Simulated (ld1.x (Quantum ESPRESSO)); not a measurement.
Building the TM potential for potassium (LDA (PZ), scalar-relativistic).

```json
{"Element": "K (Z = 19)", "Generator": "ld1.x (Quantum ESPRESSO) 7.5", "Type": "norm-conserving Troullier–Martins (Kleinman–Bylander form)", "Functional": "LDA (PZ)", "Relativity": "scalar-relativistic", "Frozen core": "[Ne] 3s2", "Valence charge": "7", "Reference configuration": "3p6 4s1 4p0", "Partial waves": "4s (bound): rc 3.50 bohr; 3p (bound): rc 2.15 bohr; 3d channel at 0.4 Ry: rc 3.55 bohr", "Local potential": "the d channel", "Core correction": "a·sin(br)/r model core inside 1.05 bohr"}
```

All-electron outer shells of the reference configuration (LDA (PZ), scalar-relativistic, ld1.x):

```tsv
shell	level (eV)	outermost node (bohr)	outermost maximum (bohr)
2p	-280.03	–	0.26
3s	-35.18	0.48	1.07
3p	-18.83	0.45	1.15
4s	-2.43	1.59	4.03
4p	-0.84	1.88	5.71
```

(1) Is a potential produced?

## Answers

(1) No. ld1.x (Quantum ESPRESSO) 7.5 stopped with "run_pseudo: Errors in PS-KS equation": the pseudo-atom solver did not find the valence states with the expected number of nodes, which is the usual sign of a ghost state. Before that it printed "Warning: n=2, l=1 expected 0 nodes, found 2".

Cost: the calculation behind this lasted 1.2 s of wall time on one thread (processor not recorded).
